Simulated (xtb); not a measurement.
Here is a job for xtb.
```
$ xtb mol.xyz --gfn 2 --opt --json

# file mol.xyz
10

C     -0.03569820    -0.19812946     1.20885066
N     -0.01154258     0.58084668    -0.01145657
C     -0.03127914    -0.24555833    -1.20023843
H      0.79495153    -0.91719079     1.28867119
H      0.00160531     0.47631350     2.06242479
H     -0.97233828    -0.75537051     1.24598034
H      0.81745163     1.16872016    -0.02150966
H      0.79960582    -0.96714418    -1.24864846
H      0.00920307     0.39476842    -2.07955436
H     -0.96781698    -0.80389660    -1.21884120
```

Question: What does this run give for the HOMO-LUMO gap, dipole moment, total energy at the end of the optimisation?

Answer: 
```
Item                                              Result
-------------------------------------------  -----------
HOMO-LUMO gap                                   11.21 eV
dipole moment                                     1.18 D
total energy at the end of the optimisation  -10.7542 Eh
```
